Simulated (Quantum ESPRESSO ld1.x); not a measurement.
Np LX, configuration [Ar] 3d10 4s2 4p4 (the NIST ground configuration). All-electron calculation, Dirac Kohn-Sham, LDA (Slater exchange, Perdew-Zunger correlation), spin-unpolarised, spherical densities, point nucleus; open shells are shared between the two j in proportion to 2j + 1. Program: ld1.x of Quantum ESPRESSO 7.5.

Unscreened Slater integrals over Kohn-Sham orbitals (eV). Large and small components are both included.

integral          value
F0(4p3/2,4p3/2)  80.340
F2(4p3/2,4p3/2)  41.276
F0(4p3/2,4p1/2)  83.619
G2(4p3/2,4p1/2)  40.480
F0(4p3/2,4s1/2)  82.871
G1(4p3/2,4s1/2)  54.149
F0(4p3/2,3d5/2)  101.72
F2(4p3/2,3d5/2)  29.978
G1(4p3/2,3d5/2)  9.5401
G3(4p3/2,3d5/2)  9.7584
F0(4p3/2,3d3/2)  102.51
F2(4p3/2,3d3/2)  29.267
G1(4p3/2,3d3/2)  9.5095
G3(4p3/2,3d3/2)  9.5142
F0(4p1/2,4p1/2)  87.613
F0(4p1/2,4s1/2)  86.658
G1(4p1/2,4s1/2)  56.947
F0(4p1/2,3d5/2)  109.01
G3(4p1/2,3d5/2)  11.168
F0(4p1/2,3d3/2)  109.93
G1(4p1/2,3d3/2)  10.958
F0(4s1/2,4s1/2)  85.829
F0(4s1/2,3d5/2)  106.82
G2(4s1/2,3d5/2)  10.610
F0(4s1/2,3d3/2)  107.65
G2(4s1/2,3d3/2)  10.381
F0(3d5/2,3d5/2)  182.41
F2(3d5/2,3d5/2)  93.880
F4(3d5/2,3d5/2)  60.625
F0(3d5/2,3d3/2)  185.87
F2(3d5/2,3d3/2)  94.905
G2(3d5/2,3d3/2)  91.975
G4(3d5/2,3d3/2)  59.351
F0(3d3/2,3d3/2)  189.62
F2(3d3/2,3d3/2)  96.272

The run behind this took 0.94 s on one thread (processor not recorded).
